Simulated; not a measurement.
The numbers below are computed, except where a source is named.
Species: neutral polonium. Configuration: [Xe] 4f14 5d9.5 6s2 6p4.5 (fractional occupations, a model configuration).

Level of theory: scalar-relativistic Kohn-Sham, PBE, spin-unpolarised, spherical densities, finite nucleus; Fermi nuclear charge, rms radius 5.5628 fm (a radial shooting solver on a logarithmic mesh with Libxc functionals).

Energy parts (hartree):
total: -22184.9188
kinetic: 25233.8680
electron-nucleus: -55495.5105
Hartree: 8479.2474
exchange-correlation: -402.5236

Orbitals (lengths in bohr, moments of r in powers of bohr):
[
 {"orbital": "1s", "occ.": "2", "eigenvalue (hartree)": "-3425.543", "<1/r>": "105.2"},
 {"orbital": "2s", "occ.": "2", "eigenvalue (hartree)": "-618.4117", "<1/r>": "24.73"},
 {"orbital": "2p", "occ.": "6", "eigenvalue (hartree)": "-527.7550", "<1/r>": "21.54"},
 {"orbital": "3s", "occ.": "2", "eigenvalue (hartree)": "-150.1848", "<1/r>": "9.161"},
 {"orbital": "3p", "occ.": "6", "eigenvalue (hartree)": "-124.3603", "<1/r>": "8.241"},
 {"orbital": "3d", "occ.": "10", "eigenvalue (hartree)": "-98.76463", "<1/r>": "7.718"},
 {"orbital": "4s", "occ.": "2", "eigenvalue (hartree)": "-35.01619", "<1/r>": "3.958"},
 {"orbital": "4p", "occ.": "6", "eigenvalue (hartree)": "-26.55211", "<1/r>": "3.546"},
 {"orbital": "4d", "occ.": "10", "eigenvalue (hartree)": "-16.98351", "<1/r>": "3.193"},
 {"orbital": "4f", "occ.": "14", "eigenvalue (hartree)": "-6.47981", "<1/r>": "2.815"},
 {"orbital": "5s", "occ.": "2", "eigenvalue (hartree)": "-6.41853", "<1/r>": "1.694"},
 {"orbital": "5p", "occ.": "6", "eigenvalue (hartree)": "-4.00279", "<1/r>": "1.458"},
 {"orbital": "5d", "occ.": "9.5", "eigenvalue (hartree)": "-1.30431", "<1/r>": "1.128"},
 {"orbital": "6s", "occ.": "2", "eigenvalue (hartree)": "-0.65616", "<1/r>": "0.6369"},
 {"orbital": "6p", "occ.": "4.5", "eigenvalue (hartree)": "-0.22494", "<1/r>": "0.4643"}
]

The highest occupied level is 6p at -6.121 eV. The electron density at the nucleus is 3.488e+06 e/bohr^3 (large components only). Summed over all electrons, <r^2> = 77.23 bohr^2, which gives a Langevin (diamagnetic) susceptibility term of -61.2 x 10^-6 cm^3/mol.

Time and hardware: the calculation behind this took 0.17 s of wall time on one thread of Intel Xeon Platinum 8375C. The host was shared, so the time is rough.
